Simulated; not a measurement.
Problem. The einsteinium ion Es58+, 41 electrons, occupied as [Kr] 4d5 (the NIST ground configuration). Calculated with a radial shooting solver on a logarithmic mesh with Libxc functionals: scalar-relativistic Kohn-Sham, BLYP, spin-polarised, spherical densities, finite nucleus; open shells are filled with parallel spins first (spin-orbit coupling, left out, can overturn this in heavy ions); Fermi nuclear charge, rms radius 5.85 fm (estimated from 0.836 A^(1/3) + 0.57 fm). Some entries of the table are withheld. Estimate them.

orbital  occ.  eigenvalue (eV)  <r^2> (bohr^2)
1s up       1        -142243.2       0.0002114
1s down     1        -142243.1       0.0002114
2s up       1        -29992.78        0.003122
2s down     1        -29984.56        0.003121
2p up       3        -24848.07        0.002912
2p down     3        -24840.77        0.002911
3s up       1        -10057.14         0.01966
3s down     1        -10052.82         0.01964
3p up       3        -8640.687         0.02155
3p down     3        -8635.906         0.02152
3d up       5              (1)         0.01790
3d down     5              (2)         0.01789
4s up       1        -4644.584             (3)
4s down     1        -4624.306             (4)
4p up       3        -4130.958         0.08890
4p down     3        -4111.018         0.08904
4d up       5        -3709.018         0.08882
4d down     0        -3688.992         0.08899

Solution. 
(1) 3d up eigenvalue (eV): -7577.915
(2) 3d down eigenvalue (eV): -7570.751
(3) 4s up <r^2> (bohr^2): 0.07861
(4) 4s down <r^2> (bohr^2): 0.07864

Time and hardware: the calculation behind this took 0.26 s of wall time on one thread (processor not recorded).
